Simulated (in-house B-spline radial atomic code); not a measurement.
## Binding energies in the hassium ion Hs⁺

NIST's tabulated ground configuration is [Rn] 5f14 6d5 7s2; each binding energy is the energy of the ion with one electron taken from that subshell, relaxed, less that of the parent. Level of theory: Dirac-Hartree-Fock, average of configuration, Fermi nucleus of rms radius 5.96664 fm; calculated with a B-spline radial code for spherical atoms. Energies include first-order Breit, QED and recoil terms.

| subshell | X-ray name | binding energy (eV) | -ε (eV) | relaxation (eV) |
| --- | --- | --- | --- | --- |
| 1s | K | 173048 | 174492.1 | 126.0 |
| 2s | L1 | 34781.6 | 35060.0 | 75.6 |
| 2p1/2 | L2 | 33724 | 34017.8 | 83.2 |
| 2p3/2 | L3 | 25006.5 | 25179.4 | 72.5 |
| 3s | M1 | 9312.8 | 9402.1 | 44.8 |
| 3p1/2 | M2 | 8821.3 | 8913.9 | 47.0 |
| 3p3/2 | M3 | 6716.8 | 6779.1 | 41.1 |
| 4s | N1 | 2649.8 | 2685.1 | 23.5 |
| 4p1/2 | N2 | 2415.3 | 2450.9 | 23.9 |
| 4p3/2 | N3 | 1820.4 | 1846.0 | 20.8 |
| 4f5/2 | N6 | 881.3 | 903.7 | 22.2 |
| 4f7/2 | N7 | 853.2 | 874.5 | 21.8 |
| 5s | O1 | 679.5 | 693.9 | 11.3 |
| 5p1/2 | O2 | 576.5 | 590.4 | 11.0 |
| 5p3/2 | O3 | 414.4 | 424.5 | 9.2 |
| 6s | P1 | 126.7 | 131.1 | 3.7 |
| 6p1/2 | P2 | 89.91 | 93.78 | 3.36 |
| 5f5/2 | - | 62.11 | 68.23 | 6.36 |
| 6p3/2 | P3 | 58.27 | 60.61 | 2.25 |
| 5f7/2 | - | 57.71 | 63.51 | 6.12 |
| 6d | - | 17.82 | 18.89 | 1.10 |
| 7s | - | 17.54 | 18.02 | 0.41 |

Relaxation = -ε minus the binding energy without Breit, QED and recoil terms.

Emission lines follow as differences of binding energies, with λ = 12398.42 eV·Å / E:

```csv
line,holes,energy (eV),wavelength (Å)
K-L3,1s → 2p3/2,148041.0,0.08375
K-L2,1s → 2p1/2,139323.5,0.08899
K-M3,1s → 3p3/2,166330.7,0.074541
L1-M3,2s → 3p3/2,28064.8,0.44178
L3-M1,2p3/2 → 3s,15693.7,0.79003
```

**Question.** What screening constant σ does Moseley's law, E = (3/4)·13.6057 eV·(Z - σ)², need for K-L3?

**Answer.** σ = -12.45.

Moseley's non-relativistic formula needs a falling, then negative, screening constant for heavy elements, because relativity binds the 1s electron more strongly than the formula allows.

**Question.** What does it cost to remove both a 1s and a 2p1/2 electron?

**Answer.** 207690 eV, which is 917.7 eV more than the two single binding energies together.

**Question.** What does it cost to remove both a 4f5/2 and a 6p3/2 electron?

**Answer.** 954.79 eV, which is 15.2 eV more than the two single binding energies together.

**Question.** What does it cost to remove both a 6p3/2 and a 7s electron?

**Answer.** 85.424 eV, which is 9.615 eV more than the two single binding energies together.

Run times: 42 timed runs behind this took 1.3 to 2.5 s of wall time each (median 1.4 s), on one thread (processor not recorded).
